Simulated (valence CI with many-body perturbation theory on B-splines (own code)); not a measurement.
Fm LXXXVI in three bases

Calculated by configuration interaction combined with many-body perturbation theory (CI+MBPT): five valence electrons over a frozen Dirac-Fock core [Ne], a basis of 9 s, 9 p, 8 d, 6 f, 3 g, 1 h functions for each j, with the one-electron correlation potential Σ1, the two-electron term Σ2, the three-electron term Σ3, Breit, model QED; selected CI, second order for the rest, scaled by the run's own slope (own B-spline code, finite nucleus).

No measured spectrum was set against this ion. As an estimate, large intervals hold to a few tenths of a per cent, small ones and those within an open d or f shell to about a per cent. Among the levels kept, up to 1200 cm⁻¹ of a level comes from second order outside the variational space, and about a tenth of that is noise between levels of different J, which matters for small intervals.

The reference run has the lowest level (3s^2 3p1/2^2 3p3/2) J=3/2 and an ionisation energy of 12395.5 eV. Its largest variational space holds 20000 state functions.

Levels are named by their leading jj configuration (3d3/2^4 stands for four electrons in 3d with j = 3/2), which in mixed levels can hold well under half, so a name can repeat and another be missing. Letters in brackets count levels of one name in rising energy.

Changed runs:
A. basis 6 s, 6 p, 5 d, 3 f, 1 g
B. basis 5 s, 5 p, 4 d, 2 f

Excitation energies of the reference run in cm⁻¹, and shifts in cm⁻¹:

```csv
Level,Reference,A,B
(3s^2 3p1/2^2 3d3/2) J=3/2,2743970,+276,+703
(3s^2 3p1/2^2 3d5/2) J=5/2,5534090,+427,+1095
(3s^2 3p1/2 3p3/2^2) J=3/2,12710900,-105,-489
(3s^2 3p1/2 3p3/2^2) J=5/2,12834700,+75,+79
(3s^2 3p1/2 3p3/2^2) J=1/2,13024100,+36,+172
(3s 3p1/2^2 3p3/2^2) J=5/2,15056000,-166,-603
(3s^2 3p1/2 3p3/2 3d3/2) J=3/2 [a],15303100,-36,-350
(3s 3p1/2^2 3p3/2^2) J=1/2,15395000,-66,-228
(3s^2 3p1/2 3p3/2 3d3/2) J=5/2 [a],15402800,+174,+144
(3s^2 3p1/2 3p3/2 3d3/2) J=1/2 [a],15464400,+37,-78
(3s^2 3p1/2 3p3/2 3d3/2) J=3/2 [b],15485700,+118,+124
(3s^2 3p1/2 3p3/2 3d3/2) J=7/2,15535500,+424,+1026
Ionisation energy (eV),12395.5,-0.038,-0.16
```

Run times: 3 timed runs behind this took 17 to 34 s of wall time each, on one thread of Arm Neoverse V1. The hosts were shared with other jobs, which can slow a run.
